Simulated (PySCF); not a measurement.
Input for PySCF:
```python
from pyscf import gto, scf, dft

mol = gto.M(
    atom='''
F    -1.25521109   -0.59016274   -1.10733380
C    -0.81788382    0.01960982   -0.02293889
F    -1.31527921   -0.58708967    1.03701563
F    -1.24067541    1.26863000   -0.03657222
Br    1.12022270   -0.02685878    0.03141848
''',
    basis='6-31g**',
    verbose=4,
)

mf = dft.RKS(mol)
mf.xc = 'tpss'
mf.kernel()
```

Problem. Predict the number of basis functions from TPSS/6-31G** (PySCF).

Solution. 88

Problem. Predict the dipole moment from TPSS/6-31G**.

Solution. 0.14 D

Problem. Estimate the HOMO energy that TPSS/6-31G** returns for this input.

Solution. -7.64 eV
